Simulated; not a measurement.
Ionisation of neutral curium, [Rn] 5f7 6d1 7s2, to [Rn] 5f7 7s2 as the strength of local exchange is varied. Calculated with a radial shooting solver on a logarithmic mesh with Libxc functionals: scalar-relativistic Kohn-Sham, Slater X-alpha exchange (alpha = 2/3 is LDA exchange), no correlation, spin-polarised, spherical densities, finite nucleus; open shells are filled with parallel spins first (spin-orbit coupling, left out, can overturn this in heavy ions); Fermi nuclear charge, rms radius 5.8153 fm.

alpha,E(Cm) (hartree),exchange (hartree),IE (eV),-e of the level emptied (eV),<r> of it (bohr)
0.603,-31127.4489,-437.6398,4.409,1.392 (6d),3.247
0.667,-31174.3425,-484.8562,4.953,1.833 (6d),3.106
0.72,-31213.2325,-524.0674,5.425,2.225 (6d),3.007
0.848,-31307.3651,-619.1767,6.637,3.264 (6d),2.812
0.911,-31353.8046,-666.2011,7.269,3.820 (6d),2.732
0.93,-31367.8243,-680.4106,7.465,3.993 (6d),2.709

NIST Atomic Spectra Database: 5.992 eV (measured). The Delta-SCF value meets it near alpha = 0.78. Open shells are spherical and high-spin; term and fine-structure splittings are not resolved. Spin-orbit splitting is averaged out at the scalar-relativistic level.

Timing: 12 timed runs behind this needed 0.41 to 0.46 s of wall time each (median 0.43 s), on one thread (processor not recorded).
